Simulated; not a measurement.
Results of a calculation; reference values are marked as such.
Th+, configuration [Rn] 6d1 7s2.

Code: a radial shooting solver on a logarithmic mesh with Libxc functionals. Model: scalar-relativistic Kohn-Sham, BLYP, spin-polarised, spherical densities, finite nucleus; open shells are filled with parallel spins first (spin-orbit coupling, left out, can overturn this in heavy ions); Fermi nuclear charge, rms radius 5.7848 fm.

Energy parts (hartree):
| part | energy |
|---|---|
| total | -26434.4663 |
| kinetic | 30779.2550 |
| electron-nucleus | -66607.9353 |
| Hartree | 9848.4340 |
| exchange-correlation | -454.2199 |

Orbitals (lengths in bohr, moments of r in powers of bohr; <r^-3> diverges for s and p1/2; r(90%) holds 90 % of the orbital's charge):
orbital  occ.  eigenvalue (hartree)  r(90%)   <1/r>  <r^-3>
1s down     1             -4039.730  0.0261   117.9       -
1s up       1             -4039.730  0.0261   117.9       -
2s up       1             -749.4313  0.0924   27.78       -
2s down     1             -749.4307  0.0924   27.78       -
2p up       3             -627.6932  0.0897   23.49   43290
2p down     3             -627.6927  0.0897   23.49   43290
3s up       1             -188.0383   0.224   10.26       -
3s down     1             -188.0381   0.224   10.26       -
3p up       3             -154.0278   0.234   9.045   10410
3p down     3             -154.0276   0.234   9.045   10410
3d up       5             -123.4024   0.220   8.414    1180
3d down     5             -123.4019   0.220   8.414    1180
4s up       1             -47.46484   0.475   4.469       -
4s down     1             -47.46432   0.475   4.469       -
4p up       3             -36.33826   0.515   3.953    2702
4p down     3             -36.33777   0.515   3.953    2702
4d up       5             -24.76452   0.549   3.570   277.6
4d down     5             -24.76394   0.549   3.570   277.6
4f up       7             -12.37216   0.576   3.221   61.17
4f down     7             -12.37152   0.576   3.221   61.17
5s up       1             -10.66311   0.985   1.995       -
5s down     1             -10.66126   0.985   1.995       -
5p up       3              -7.26892    1.12   1.725   619.2
5p down     3              -7.26720    1.12   1.725   619.1
5d up       5              -3.60624    1.35   1.420   51.00
5d down     5              -3.60463    1.35   1.420   51.01
6s up       1              -1.95320    2.17  0.8578       -
6s down     1              -1.94582    2.17  0.8602       -
6p up       3              -1.12204    2.68  0.6921   104.4
6p down     3              -1.10924    2.67  0.6949   105.6
7s up       1              -0.37076    5.29  0.3402       -
7s down     1              -0.35906    5.37  0.3354       -
6d up       1              -0.35034    4.27  0.4469   4.731
6d down     0              -0.33417    4.34  0.4441   4.685

The highest occupied level is 6d up at -9.533 eV. For comparison, the ionisation energy in NIST's Atomic Spectra Database is 12.1 eV (measured). In exact Kohn-Sham theory the highest level is minus the ionisation energy, but local and semilocal functionals leave it too shallow, through self-interaction and a potential that decays too fast; potentials with the right tail come closer. Summed over all electrons, <r^2> = 89.40 bohr^2, which gives a Langevin (diamagnetic) susceptibility term of -70.8 x 10^-6 cm^3/mol. The electron density at the nucleus is 5.731e+06 e/bohr^3 (large components only).

The run behind this took 0.35 s on one thread (processor not recorded).
